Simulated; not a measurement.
Ionisation ladder of hafnium, from Hf I to Hf XXII. Each ion is in the ground configuration listed by NIST, and IE = E(next ion) - E(this ion). Method: Dirac Kohn-Sham, BLYP, spin-unpolarised, spherical densities, finite nucleus; open shells fill j = l - 1/2 first; Fermi nuclear charge, rms radius 5.347 fm; computed with a radial shooting solver on a logarithmic mesh with Libxc functionals.

[
 {"species": "Hf I", "configuration": "[Xe] 4f14 5d2 6s2", "IE, Delta-SCF (eV)": "6.574", "-e(HOMO) (eV)": "2.688", "HOMO": "5d3/2", "IE, NIST (eV)": "6.825", "kind": "exp.", "error (eV)": "-0.251"},
 {"species": "Hf II", "configuration": "[Xe] 4f14 5d1 6s2", "IE, Delta-SCF (eV)": "15.453", "-e(HOMO) (eV)": "10.830", "HOMO": "5d3/2", "IE, NIST (eV)": "14.61", "kind": "theory", "error (eV)": "+0.843"},
 {"species": "Hf III", "configuration": "[Xe] 4f14 5d2", "IE, Delta-SCF (eV)": "22.071", "-e(HOMO) (eV)": "16.915", "HOMO": "5d3/2", "IE, NIST (eV)": "22.55", "kind": "theory", "error (eV)": "-0.479"},
 {"species": "Hf IV", "configuration": "[Xe] 4f14 5d1", "IE, Delta-SCF (eV)": "33.277", "-e(HOMO) (eV)": "27.464", "HOMO": "5d3/2", "IE, NIST (eV)": "33.37", "kind": "semi-emp.", "error (eV)": "-0.093"},
 {"species": "Hf V", "configuration": "[Xe] 4f14", "IE, Delta-SCF (eV)": "68.536", "-e(HOMO) (eV)": "56.842", "HOMO": "4f7/2", "IE, NIST (eV)": "68.37", "kind": "semi-emp.", "error (eV)": "+0.166"},
 {"species": "Hf VI", "configuration": "[Xe] 4f13", "IE, Delta-SCF (eV)": "99.472", "-e(HOMO) (eV)": "80.597", "HOMO": "4f7/2", "IE, NIST (eV)": "98", "kind": "theory", "error (eV)": "+1.472"},
 {"species": "Hf VII", "configuration": "[Kr] 4d10 4f13 5s2 5p5", "IE, Delta-SCF (eV)": "116.60", "-e(HOMO) (eV)": "99.456", "HOMO": "4f7/2", "IE, NIST (eV)": "118", "kind": "theory", "error (eV)": "-1.4"},
 {"species": "Hf VIII", "configuration": "[Kr] 4d10 4f13 5s2 5p4", "IE, Delta-SCF (eV)": "134.21", "-e(HOMO) (eV)": "119.03", "HOMO": "4f7/2", "IE, NIST (eV)": "137", "kind": "theory", "error (eV)": "-2.8"},
 {"species": "Hf IX", "configuration": "[Kr] 4d10 4f13 5s2 5p3", "IE, Delta-SCF (eV)": "152.29", "-e(HOMO) (eV)": "139.28", "HOMO": "4f7/2", "IE, NIST (eV)": "157", "kind": "theory", "error (eV)": "-4.7"},
 {"species": "Hf X", "configuration": "[Kr] 4d10 4f13 5s2 5p2", "IE, Delta-SCF (eV)": "174.86", "-e(HOMO) (eV)": "160.17", "HOMO": "4f7/2", "IE, NIST (eV)": "187", "kind": "theory", "error (eV)": "-12.1"},
 {"species": "Hf XI", "configuration": "[Kr] 4d10 4f12 5s2 5p2", "IE, Delta-SCF (eV)": "204.73", "-e(HOMO) (eV)": "189.83", "HOMO": "4f7/2", "IE, NIST (eV)": "209", "kind": "theory", "error (eV)": "-4.3"},
 {"species": "Hf XII", "configuration": "[Kr] 4d10 4f12 5s2 5p1", "IE, Delta-SCF (eV)": "225.20", "-e(HOMO) (eV)": "213.03", "HOMO": "4f7/2", "IE, NIST (eV)": "230", "kind": "theory", "error (eV)": "-4.8"},
 {"species": "Hf XIII", "configuration": "[Kr] 4d10 4f12 5s2", "IE, Delta-SCF (eV)": "253.17", "-e(HOMO) (eV)": "236.80", "HOMO": "4f7/2", "IE, NIST (eV)": "270", "kind": "theory", "error (eV)": "-16.8"},
 {"species": "Hf XIV", "configuration": "[Kr] 4d10 4f11 5s2", "IE, Delta-SCF (eV)": "303.03", "-e(HOMO) (eV)": "269.79", "HOMO": "4f7/2", "IE, NIST (eV)": "310", "kind": "theory", "error (eV)": "-7.0"},
 {"species": "Hf XV", "configuration": "[Kr] 4d10 4f11 5s1", "IE, Delta-SCF (eV)": "325.75", "-e(HOMO) (eV)": "295.75", "HOMO": "4f7/2", "IE, NIST (eV)": "334", "kind": "theory", "error (eV)": "-8.3"},
 {"species": "Hf XVI", "configuration": "[Kr] 4d10 4f11", "IE, Delta-SCF (eV)": "340.06", "-e(HOMO) (eV)": "322.19", "HOMO": "4f7/2", "IE, NIST (eV)": "359", "kind": "theory", "error (eV)": "-18.9"},
 {"species": "Hf XVII", "configuration": "[Kr] 4d10 4f10", "IE, Delta-SCF (eV)": "376.74", "-e(HOMO) (eV)": "358.17", "HOMO": "4f7/2", "IE, NIST (eV)": "399", "kind": "theory", "error (eV)": "-22.3"},
 {"species": "Hf XVIII", "configuration": "[Kr] 4d10 4f9", "IE, Delta-SCF (eV)": "414.78", "-e(HOMO) (eV)": "395.54", "HOMO": "4f7/2", "IE, NIST (eV)": "440", "kind": "theory", "error (eV)": "-25.2"},
 {"species": "Hf XIX", "configuration": "[Kr] 4d10 4f8", "IE, Delta-SCF (eV)": "454.13", "-e(HOMO) (eV)": "434.24", "HOMO": "4f7/2", "IE, NIST (eV)": "481", "kind": "theory", "error (eV)": "-26.9"},
 {"species": "Hf XX", "configuration": "[Kr] 4d10 4f7", "IE, Delta-SCF (eV)": "494.76", "-e(HOMO) (eV)": "474.24", "HOMO": "4f7/2", "IE, NIST (eV)": "520", "kind": "theory", "error (eV)": "-25.2"},
 {"species": "Hf XXI", "configuration": "[Kr] 4d10 4f6", "IE, Delta-SCF (eV)": "539.50", "-e(HOMO) (eV)": "518.24", "HOMO": "4f5/2", "IE, NIST (eV)": "570", "kind": "theory", "error (eV)": "-30.5"},
 {"species": "Hf XXII", "configuration": "[Kr] 4d10 4f5", "IE, Delta-SCF (eV)": "582.83", "-e(HOMO) (eV)": "560.96", "HOMO": "4f5/2", "IE, NIST (eV)": "610", "kind": "theory", "error (eV)": "-27.2"}
]

Reference values: NIST Atomic Spectra Database (exp. = measured, semi-emp. = semi-empirical, theory = theoretical value adopted there). The ionisation energy per charge of the ion left behind rises most, in proportion, at Hf V ([Xe] 4f14), from 8.319 to 13.707 eV. Against the entries that are not theoretical the mean signed error is -1.2 % and the largest -3.7 %. Spin polarisation and multiplet splitting are left out, so open shells lie too high by an amount that depends on their filling.

Beside tabulated values, note that spin-unpolarised runs miss the spin-polarisation part of the exchange energy of open shells.

Run times: 23 timed runs behind this took 0.12 to 0.2 s of wall time each (median 0.16 s), on one thread (processor not recorded).
